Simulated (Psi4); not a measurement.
C$_{2}$H$_{3}$O, charge -1, singlet, geometry from GFN2-xTB (a gas-phase anion, which may not be bound at this level).

Here is a job for Psi4.
```
memory 2 GB

molecule {
-1 1
O     1.20222232    0.35798886    0.02041500
C    -0.02392463    0.67055660   -0.01272229
C    -0.96955705   -0.66523219   -0.00962122
H    -0.42231874   -1.62047315    0.01999328
H    -1.63707983   -0.62162665    0.85936536
H    -1.59748991   -0.65375760   -0.90861757
}

set {
  basis sto-3g
}

energy('cam-b3lyp')
print_variables()
```

Task: Estimate the total energy that CAM-B3LYP/STO-3G run with Psi4 returns for this input.

Result: -150.918135 Ha

Task: Give the nuclear repulsion energy at the level CAM-B3LYP/STO-3G.

Result: 60.4173 Eh

Task: Give the number of basis functions at the level CAM-B3LYP/STO-3G.

Result: 18

A gas-phase anion may not be bound at this level; its values then depend on the basis.
